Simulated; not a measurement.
Reactions of Ge₂H₁₂Si₃ (`[SiH3][GeH2][SiH2][GeH2][SiH3]`).

Program: an electronic-structure code. Geometries: PBE0-D4/def2-TZVP. ΔE: electronic, gas phase. CCSD(T)/CBS adds triple-zeta CCSD(T) − MP2 to the extrapolated MP2 energy (def2 sets, frozen cores). This one scheme is used for every species, atoms too. DFT in def2-TZVPP. B3LYP here is the variant with VWN-RPA as its local correlation; programs differ in this. No spin–orbit coupling; open shells (•) take unrestricted orbitals. Spin–orbit coupling would lower the free atoms: a little for Si; clearly for Ge. Bonds to Ge are less sure, by a few kJ/mol each and by 10 to 20 or more in all where they break to atoms, as the def2 sets lack core-valence functions. Scalar relativity is left out up to krypton. Each species was taken in one conformer, which may not be the lowest.

```
                                                                                                         reaction  HF/CBS(def2) (kcal/mol)  B2PLYP (kcal/mol)  CCSD/CBS(def2) (kcal/mol)  B3LYP-D4 (kcal/mol)
            `[SiH3][GeH2][SiH2][GeH2][SiH3]` + `[GeH3][GeH3]` → `[SiH3][GeH2][SiH2][GeH2][GeH3]` + `[SiH3][GeH3]`                      0.1               -0.1                       -0.2                 -0.1
`[SiH3][GeH2][SiH2][GeH2][SiH3]` + `[SiH3][SiH2][SiH3]` → `[SiH3][SiH2][SiH2][SiH2][GeH2][SiH3]` + `[SiH3][GeH3]`                      5.1                4.1                        3.4                  2.4
                         `[SiH3][GeH2][SiH2][GeH2][SiH3]` + `FCF` → `F[CH](F)[GeH2][SiH3]` + `[SiH3][GeH2][SiH3]`                     13.8               14.8                       16.7                 16.2
                          `[SiH3][GeH2][SiH2][GeH2][SiH3]` + `C#CF` → `C#[C][GeH2][SiH3]` + `F[SiH2][GeH2][SiH3]`                    -67.1              -60.4                      -60.6                -55.5
                                `[SiH3][GeH2][SiH2][GeH2][SiH3]` + GeH₄ → `[SiH3][GeH2][SiH2][GeH2][GeH3]` + SiH₄                     -4.0               -4.1                       -3.9                 -3.8
                          `[SiH3][GeH2][SiH2][GeH2][SiH3]` + `C#CO` → `C#C[O][GeH2][SiH3]` + `[SiH3][GeH2][SiH3]`                     -8.8               -4.3                       -1.5                 -2.6
                                  `[SiH3][GeH2][SiH2][GeH2][SiH3]` + H–F → `F[SiH2][GeH2][SiH3]` + `[SiH3][GeH3]`                    -32.5              -24.6                      -21.5                -21.7
        `[SiH3][GeH2][SiH2][GeH2][SiH3]` + `CO[SiH2][GeH3]` → `CO[SiH2][SiH3]` + `[SiH3][GeH2][SiH2][GeH2][GeH3]`                     -1.0               -0.3                        0.0                  0.0
                                                         `[SiH3][GeH2][SiH2][GeH2][SiH3]` → 2 Ge• + 12 H• + 3 Si•                    854.8             1110.3                     1127.9               1128.3
                      `[SiH3][GeH2][SiH2][GeH2][SiH3]` + `OB(F)F` → `O[B](F)[GeH2][SiH3]` + `F[SiH2][GeH2][SiH3]`                     12.2               12.5                       13.4                 14.5
```

(1) Give the CCSD(T)/CBS values in the same order. (Best estimate.)

Largest T1 diagnostic: 0.013, for `[SiH3][SiH2][SiH2][SiH2][GeH2][SiH3]`.

Results:

(1) Computed: -0.3, 3.0, 17.1, -59.5, -3.8, -1.0, -19.9, 0.2, 1138.2, 13.8 kcal/mol.

Wall times of runs on species here (2 to 20 atoms): PBE0-D4/def2-TZVPP single point (21 runs), 0.15 to 8.1 s each on 2 to 4 threads, plus one NVIDIA H100 GPU for 3 of the runs; B3LYP-D4/def2-TZVPP single point (21 runs), 0.25 to 12 s each on 2 to 4 threads, plus one NVIDIA H100 GPU for 3 of the runs; CCSD(T)/def2-TZVPP single point (21 runs), 0.25 s to 6.9 min each on 2 to 4 threads, plus one NVIDIA H100 GPU for 5 of the runs; PBE0-D4/def2-TZVP relaxation (21 runs), 0.76 s to 12 min each on 2 to 4 threads, plus one NVIDIA H100 GPU for 4 of the runs; PBE0-D4/def2-TZVP vibrational analysis (14 runs), 1.2 s to 4 min each on 2 to 4 threads. They ran on various AMD EPYC, Arm Neoverse and Intel Xeon processors (where recorded). Some hosts and some GPUs were shared, and the program was a development build.
